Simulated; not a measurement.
[Mn(bdt)3]2- (C₁₈H₁₂MnS₆²⁻), 37 atoms. Hardware: 2 threads of AMD EPYC 7R13 on a shared host and a share (18 GiB) of an NVIDIA H100 80GB HBM3.

The 6-31G sets use Cartesian d functions. Correlated methods freeze 53 core orbitals; core or outer-core shells of Mn are correlated, in sets that lack core-valence functions. Single mean-field runs in def2-SVP, def2-TZVP are fitted with def2-universal-jkfit. A multiply charged anion in the gas phase is held together partly by the finite basis.

Q: How many basis functions does each of these runs have, and roughly what does it cost? HF/6-31G, charge -2 quartet, energy; PBE with 15 % exact exchange/def2-SVP, charge -2 doublet, energy, from earlier orbitals; MP2/def2-SVP, charge -2 quartet, energy, from earlier orbitals; BHLYP-D4/def2-TZVP, charge -2 doublet, energy, from earlier orbitals; PBE with 5 % exact exchange/def2-SVP, charge -2 quartet, energy, from earlier orbitals; B3LYP-D4/def2-TZVP, charge -2 quartet, energy, from earlier orbitals; PBE with 5 % exact exchange/def2-SVP, charge -2 doublet, energy, from earlier orbitals; HF/STO-3G, charge -2 quartet, energy; MP2/def2-SVP, charge -2 doublet, energy, from earlier orbitals; PBE-D4/def2-TZVP, charge -2 quartet, energy and forces, from earlier orbitals; PBE-D4/def2-SVP, charge -2 quartet, energy with a search over starts; PBE with 10 % exact exchange/def2-SVP, charge -2 doublet, energy, from earlier orbitals.

A: Other jobs shared the machine, so times can vary by a factor of up to 3. A dash marks memory too small to be measured apart from the calling script's.

```
                                                                                    run  functions  fitting or Cholesky vectors  wall time  peak host memory (GiB)
                                                   HF/STO-3G, charge -2 quartet, energy        174                         2336      3.2 s                       –
                                                    HF/6-31G, charge -2 quartet, energy        293                         3784        6 s                       –
 PBE with 5 % exact exchange/def2-SVP, charge -2 quartet, energy, from earlier orbitals        451                         2598        6 s                       –
          PBE-D4/def2-TZVP, charge -2 quartet, energy and forces, from earlier orbitals        897                         2598      8.5 s                       –
 PBE with 5 % exact exchange/def2-SVP, charge -2 doublet, energy, from earlier orbitals        451                         2598        9 s                       –
                   B3LYP-D4/def2-TZVP, charge -2 quartet, energy, from earlier orbitals        897                         2598      9.1 s                       –
PBE with 15 % exact exchange/def2-SVP, charge -2 doublet, energy, from earlier orbitals        451                         2598       10 s                       –
PBE with 10 % exact exchange/def2-SVP, charge -2 doublet, energy, from earlier orbitals        451                         2598       10 s                       –
                         MP2/def2-SVP, charge -2 quartet, energy, from earlier orbitals        451                         4568       11 s                       –
                   PBE-D4/def2-SVP, charge -2 quartet, energy with a search over starts        451                         2598       15 s                       –
                         MP2/def2-SVP, charge -2 doublet, energy, from earlier orbitals        451                         4565       18 s                       –
                   BHLYP-D4/def2-TZVP, charge -2 doublet, energy, from earlier orbitals        897                         2598       24 s                     1.6
```
